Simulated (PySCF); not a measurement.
Bonding in SnEt(SiH3)3

Compound: SnEt(SiH3)3, C2H14Si3Sn.
Geometry (PBE0-D3(BJ)/def2-SVP, Å), atoms numbered from 1 in this order:
```
atom  x, y, z in Å
Sn1    0.282   -0.026   -0.331
C2     0.272   -0.040    1.846
C3    -1.124    0.074    2.438
H4     0.917    0.791    2.170
H5     0.768   -0.972    2.162
H6    -1.096    0.069    3.540
H7    -1.624    1.008    2.132
H8    -1.773   -0.760    2.125
Si9    2.686   -0.044   -1.239
H10    3.395   -1.304   -0.856
H11    3.466    1.115   -0.702
H12    2.668    0.050   -2.732
Si13  -0.910    2.103   -1.149
H14   -0.433    3.293   -0.375
H15   -2.391    1.991   -0.970
H16   -0.624    2.339   -2.598
Si17  -0.965   -2.098   -1.207
H18   -0.435   -3.335   -0.553
H19   -0.786   -2.233   -2.686
H20   -2.431   -2.008   -0.916
```

Bond orders from the PBE0/pcSseg-1 (def2-TZVP on Sn) density (PySCF). Geometry: PBE0-D3(BJ)/def2-SVP; no solvent, vibrations or thermal averaging. Atoms past krypton carry effective core potentials; spin–orbit coupling is left out.

Q: Set the Mayer orders of the bonds beside their lengths.

A: 
```
    bond  length (Å)  Mayer order
  Sn1–C2       2.177        0.995
 Sn1–Si9       2.569        0.881
Sn1–Si13       2.573        0.884
Sn1–Si17       2.572        0.883
   C2–C3       1.521        1.043
   C2–H4       1.101        0.918
   C2–H5       1.102        0.918
   C3–H6       1.103        0.958
   C3–H7       1.102        0.959
   C3–H8       1.102        0.960
 Si9–H10       1.497        0.934
 Si9–H11       1.497        0.934
 Si9–H12       1.496        0.937
Si13–H14       1.497        0.931
Si13–H15       1.497        0.933
Si13–H16       1.496        0.939
Si17–H18       1.497        0.932
Si17–H19       1.496        0.938
Si17–H20       1.496        0.934
```

Q: Sum the orders of all bonds at each heavy atom with more than one neighbour.

A: Sn1 3.643, C2 3.874, C3 3.920, Si9 3.686, Si13 3.687, Si17 3.687. Orders between atoms that aren't bonded are not in these sums.

For a closed shell the Mayer order of atoms A and B is Σ (PS)μν (PS)νμ over the basis functions μ on A and ν on B, with P the density and S the overlap matrix.

The PBE0/pcSseg-1 Sn:def2-TZVP NMR shielding run behind this (20 atoms in its input) took 88 s (wall time) on one thread of Intel Xeon at 2.7 GHz, with a peak memory of 1.3 GiB. The host was shared, so the time is rough.
